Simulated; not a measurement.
Results at the PBE0-D4/def2-TZVP geometry: HOMO–LUMO gap (ωB97M-V/def2-TZVPP) 8.29 eV; HOMO–LUMO gap (PBE0/def2-TZVPP) 4.61 eV; HOMO–LUMO gap (PBE/def2-TZVPP) 2.85 eV.

Each molecule was computed in one conformer, which needn't be the lowest.

(1) Which molecule gave them?
A. `PSC=[Se]`
B. `O=C=C(O)O`
C. `C[SiH2][SiH2][SeH]`
D. `OB1C[CH2][Zn][CH2]1`

Results:

(1) D. The others give `C[SiH2][SiH2][SeH]`: 10.31, 6.48, 4.55; `PSC=[Se]`: 8.03, 3.89, 2.00; `O=C=C(O)O`: 9.49, 4.92, 2.48.

Wall times of runs on species here: PBE0-D4/def2-TZVP vibrational analysis (3 runs), 76 s to 3.2 min each. They ran on 2 threads of various AMD EPYC, Arm Neoverse and Intel Xeon processors, plus one NVIDIA H100 GPU for one of the runs. Shared hosts and GPUs; development build.
